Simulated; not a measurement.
Dispersion coefficients C6 (hartree bohr^6) between ground-configuration atoms and ions, from the Casimir-Polder integral (3/pi) of alpha_A(iw) alpha_B(iw). Method: non-relativistic Kohn-Sham, LDA (Slater exchange, Perdew-Wang correlation), spin-polarised, spherical densities, point nucleus; open shells are filled with parallel spins first (spin-orbit coupling, left out, can overturn this in heavy ions); computed with a radial shooting solver on a logarithmic mesh with Libxc functionals. Response by self-consistent Sternheimer equations with the Hartree and adiabatic LDA kernel. For heavy and open-shell atoms this level of theory can miss by tens of per cent.

\begin{tabular}{lrrrrr}
C6 & Os3+ & Mn & Ir+ & Tc+ & Pr+ \\ \hline
Os3+ & 35.90 &  &  &  &  \\
Mn & 111.0 & 635.3 &  &  &  \\
Ir+ & 84.30 & 375.9 & 244.4 &  &  \\
Tc+ & 83.21 & 397.1 & 251.5 & 260.7 &  \\
Pr+ & 137.5 & 820.8 & 474.3 & 503.8 & 1094 \\
\end{tabular}

Static polarisabilities (bohr^3): Os3+ ([Xe] 4f14 5d5) 6.418, Mn ([Ar] 3d5 4s2) 68.19, Ir+ ([Xe] 4f14 5d7 6s1) 31.85, Tc+ ([Kr] 4d5 5s1) 35.88, Pr+ ([Xe] 4f3 6s1) 110.3. The combination rule 2 Ca Cb / ((alpha_b/alpha_a) Ca + (alpha_a/alpha_b) Cb) gives 459.9 for Pr+-Ir+, against 474.3 from the integral.

Cost: 5 timed runs behind this took 0.64 to 1.6 s of wall time each (median 1.4 s), on one thread (processor not recorded).
